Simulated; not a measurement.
Ionisation ladder of germanium, from Ge XXIII to Ge XXXII. Each ion is in the ground configuration listed by NIST, and IE = E(next ion) - E(this ion), with E = 0 for the bare nucleus. Method: Dirac Kohn-Sham, BLYP, spin-unpolarised, spherical densities, finite nucleus; open shells fill j = l - 1/2 first; Fermi nuclear charge, rms radius 4.0742 fm; computed with a radial shooting solver on a logarithmic mesh with Libxc functionals.

| species | configuration | E (hartree) | IE, Delta-SCF (eV) | -e(HOMO) (eV) | HOMO | <r> HOMO (bohr) | IE, NIST (eV) | kind | error (eV) |
|---|---|---|---|---|---|---|---|---|---|
| Ge XXIII | [Ne] | -1804.48232 | 2181.9 | 2118.9 | 2p3/2 | 0.181 | 2178.2 | exp. | +3.7 |
| Ge XXIV | [He] 2s2 2p5 | -1724.29795 | 2309.7 | 2245.4 | 2p3/2 | 0.178 | 2304 | semi-emp. | +5.7 |
| Ge XXV | [He] 2s2 2p4 | -1639.41911 | 2439.7 | 2374.3 | 2p3/2 | 0.175 | 2439 | semi-emp. | +0.7 |
| Ge XXVI | [He] 2s2 2p3 | -1549.76006 | 2571.9 | 2505.5 | 2p3/2 | 0.173 | 2575 | semi-emp. | -3.1 |
| Ge XXVII | [He] 2s2 2p2 | -1455.24300 | 2745.0 | 2676.5 | 2p1/2 | 0.167 | 2737 | semi-emp. | +7.9 |
| Ge XXVIII | [He] 2s2 2p1 | -1354.36593 | 2882.7 | 2813.7 | 2p1/2 | 0.165 | 2882 | semi-emp. | +0.8 |
| Ge XXIX | [He] 2s2 | -1248.42892 | 3080.8 | 3023.7 | 2s1/2 | 0.193 | 3074 | semi-emp. | +6.8 |
| Ge XXX | [He] 2s1 | -1135.21123 | 3190.5 | 3137.2 | 2s1/2 | 0.191 | 3194.3 | theory | -3.8 |
| Ge XXXI | [He] | -1017.96172 | 13619.8 | 13374.6 | 1s1/2 | 0.0466 | 13557.4 | theory | +62.4 |
| Ge XXXII | 1s1 | -517.44162 | 14080.3 | 13861.8 | 1s1/2 | 0.0461 | 14119.4 | theory | -39.1 |

Reference values: NIST Atomic Spectra Database (exp. = measured, semi-emp. = semi-empirical, theory = theoretical value adopted there). The ionisation energy per charge of the ion left behind rises most, in proportion, at Ge XXXI ([He]), from 106.35 to 439.35 eV. Against the entries that are not theoretical the mean signed error is +0.1 % and the largest +0.3 %. Spin polarisation and multiplet splitting are left out, so open shells lie too high by an amount that depends on their filling.

Beside tabulated values, note that spin-unpolarised runs miss the spin-polarisation part of the exchange energy of open shells.

Cost: 10 timed runs behind this needed 0.01 to 0.04 s of wall time each (median 0.03 s), on one thread (processor not recorded).
